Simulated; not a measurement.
Kinetic energies: the exact non-interacting value of the Kohn-Sham orbitals and orbital-free approximations, in hartree. Species: Fr41+ [Kr] 4d10; Bh [Rn] 5f14 6d5 7s2; Zn2+ [Ar] 3d10. Calculated with a radial shooting solver on a logarithmic mesh with Libxc functionals: non-relativistic Kohn-Sham, exchange-only B88, spin-polarised, spherical densities, point nucleus. Every spin shell is full or empty, so the densities are truly spherical. Functionals are evaluated on that one density, not self-consistently.

functional	Fr41+	Bh	Zn2+
exact	21462.3	36734.5	1777.15
Thomas-Fermi	20419	35196	1664.1
von Weizsacker	7815.0	11786	877.46
TF + vW	28234	46982	2541.6
TF + vW/9	21287	36505	1761.6
TF + vW/5	21982	37553	1839.6
LC94	21438	36751	1775.1
APBEK	21443	36755	1776.7
revAPBEK	21474	36799	1781.0
Perdew 92	21289	36508	1761.8
Thakkar	21271	36424	1767.2
LKT	24974	41978	2192.3
PG1	24205	40811	2106.0
Ernzerhof	21340	36571	1768.5

Timing: 3 timed runs behind this took 0.26 to 0.58 s of wall time each, on one thread (processor not recorded).
